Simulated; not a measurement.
Reactions of C$_{3}$H$_{8}$OS, SMILES `CCC(O)S`.

Isolated molecules relaxed with PBE0-D4/def2-TZVP; ΔE leaves out vibrations. CBS: MP2 limit from def2 TZ/QZ plus the TZ coupled-cluster correction, frozen cores. This one scheme is used for every species. Functionals use def2-TZVPP. B3LYP here is the variant with VWN-RPA as its local correlation; programs differ in this. def2 core potentials past Kr. For Ga, I outer-core shells are correlated without core-valence functions, which leaves a few kJ/mol of doubt a bond. Scalar relativity is left out up to krypton. One conformer a species, not always the lowest.

| reaction | ωB97X-V (kJ/mol) | MP2/CBS(def2) (kJ/mol) | PBE-D4 (kJ/mol) | B3LYP-D4 (kJ/mol) | CCSD(T)/CBS(def2) (kJ/mol) |
| --- | --- | --- | --- | --- | --- |
| `CCC(O)S` + HI → `CCI` + `OCS` | 26 | 17 | 21 | 20 | 20 |
| `CCC(O)S` + `[SiH3]S` → `OC(S)S[SiH3]` + `CC` | 20 | 16 | 8 | 12 | 19 |
| `CCC(O)S` + `N[SiH2][GaH2]` → `C[SiH](N)[GaH2]` + `CC(O)S` | -33 | -36 | -35 | -35 | -34 |
| `CCC(O)S` + `CN[SiH3]` → `CCN[SiH3]` + `CC(O)S` | 0 | 1 | 0 | 0 | 0 |
| `CCC(O)S` + H₂S → `CCS` + `OCS` | 32 | 34 | 29 | 29 | 34 |

Largest T1 diagnostic: 0.012, for `N[SiH2][GaH2]`.

Wall times of runs on species here (2 to 13 atoms): PBE-D4/def2-TZVPP single point (14 runs), 0.2 to 9.5 s each; PBE0-D4/def2-TZVP vibrational analysis (12 runs), 2.9 s to 5 min each. They ran on 2 to 4 threads of various AMD EPYC, Arm Neoverse and Intel Xeon processors (where recorded). Some hosts were shared, and the program was a development build.
